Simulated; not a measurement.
The numbers below are computed, except where a source is named.
Correlation energies from several functionals, in hartree. Species: Am [Rn] 5f7 7s2; Ra+ [Rn] 7s1; Mn [Ar] 3d5 4s2; Sn4+ [Kr] 4d10; Ne3+ [He] 2s2 2p3. Level of theory: non-relativistic Kohn-Sham, exchange-only LDA, spin-polarised, spherical densities, point nucleus (a radial shooting solver on a logarithmic mesh with Libxc functionals). Every spin shell is full or empty, so the densities are truly spherical. Functionals are evaluated on that one density, not self-consistently.

\begin{tabular}{lrrrrr}
functional & Am & Ra+ & Mn & Sn4+ & Ne3+ \\ \hline
PW92 & -10.013 & -9.1453 & -2.0491 & -4.5785 & -0.50939 \\
VWN5 & -10.053 & -9.1815 & -2.0591 & -4.5989 & -0.51233 \\
PZ & -10.017 & -9.1561 & -2.0383 & -4.5768 & -0.50047 \\
PBEsol & -6.6621 & -6.0424 & -1.2018 & -2.8741 & -0.24054 \\
P86 & -6.6984 & -6.0752 & -1.1882 & -2.8766 & -0.22150 \\
PW91 & -6.3918 & -5.7939 & -1.1342 & -2.7526 & -0.22456 \\
AM05 & -9.4674 & -8.6296 & -1.8764 & -4.2701 & -0.45550 \\
OP (B88) & -5.0620 & -4.6414 & -1.0345 & -2.3531 & -0.22936 \\
TPSS & -5.9657 & -5.3976 & -1.0431 & -2.5462 & -0.20392 \\
revTPSS & -6.0141 & -5.4424 & -1.0650 & -2.5728 & -0.21090 \\
SCAN & -6.0401 & -5.4391 & -1.0566 & -2.5180 & -0.20095 \\
B95 & -7.4526 & -6.7343 & -1.2305 & -3.1213 & -0.23341 \\
Tao-Mo & -5.8514 & -5.2839 & -0.97918 & -2.4595 & -0.17191 \\
\end{tabular}

Timing: 5 timed runs behind this took 0.06 to 0.27 s of wall time each (median 0.17 s), on one thread (processor not recorded).
